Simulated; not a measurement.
`N#C[CH2][AlH2]` + `N[SiH3]` → `[AlH2][NH][SiH3]` + `CC#N` at 298.15 K and 1 bar (ligand exchange at the Al–C bond).

Isolated molecules relaxed with PBE0-D4/def2-TZVP; ΔE leaves out vibrations. CBS: MP2 limit from def2 TZ/QZ plus the TZ coupled-cluster correction, frozen cores. This one scheme is used for every species.

```
           species  CCSD(T)/CBS energy (Eh)  H − E (kJ/mol)  S (J/(mol·K))
  `N#C[CH2][AlH2]`               -375.19563           144.8          316.8
         `N[SiH3]`               -346.80422           145.6          264.3
`[AlH2][NH][SiH3]`               -589.44550           161.8          314.0
            `CC#N`               -132.59492           131.1          242.3
```

H − E and S are ideal-gas, rigid-rotor, harmonic terms from PBE0-D4/def2-TZVP. 1 Eh = 2625.50 kJ/mol, R = 8.31446 J/(mol·K).

By hand: ΔE, ΔH, ΔS and ΔG.

ΔE = (-589.44550) + (-132.59492) − (-375.19563) − (-346.80422) = -0.04057 Eh = -106.5 kJ/mol. Δ(H − E) = 161.8 + 131.1 − 144.8 − 145.6 = 2.5, so ΔH = -104.0 kJ/mol. ΔS = 314.0 + 242.3 − 316.8 − 264.3 = -24.8 J/(mol·K). ΔG = -104.0 − 298.15 × (-24.8)/1000 = -96.6 kJ/mol.

By hand: the equilibrium constant, and the temperature at which ΔG would vanish if ΔH and ΔS stayed fixed.

log₁₀ K = −ΔG/(RT ln 10) = 16.9. ΔG = 0 at ΔH/ΔS = 4194 K, far beyond where these terms or the molecules hold.

ΔH outweighs TΔS. A doubt of 5 kJ/mol in ΔE shifts log₁₀ K by 0.9 here. Modes under 60 cm⁻¹, often nearly free rotors, make the harmonic entropy too high. These are equilibria of isolated gas molecules and say nothing of rates. Largest T1 diagnostic: 0.013 (customary marks: 0.02 for closed shells, 0.045 for open ones).

Wall-clock times of runs on species here (6 to 9 atoms): PBE0-D4/def2-TZVP relaxation (4 runs), 2.1 to 63 s each; PBE0-D4/def2-TZVP vibrational analysis (4 runs), 12 to 92 s each. They ran on 2 to 4 threads of various Arm Neoverse and Intel Xeon processors. The hosts were shared with other jobs. The program was a development build.
